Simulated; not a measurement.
Task: All-electron calculation, Dirac Kohn-Sham, PBE, spin-unpolarised, spherical densities, point nucleus; open shells fill j = l - 1/2 first. Program: a radial shooting solver on a logarithmic mesh with Libxc functionals. Each species is in its NIST ground configuration. Rank Rn4+, Xe4+, Kr4+, Ne4+, Ar4+ by Delta-SCF ionisation energy (eV), largest first.

Result: Ne4+ 124.71, Ar4+ 73.826, Kr4+ 63.853, Xe4+ 54.607, Rn4+ 53.506.

Cost: 10 timed runs behind this needed 0.03 to 0.14 s of wall time each (median 0.08 s), on one thread (processor not recorded).
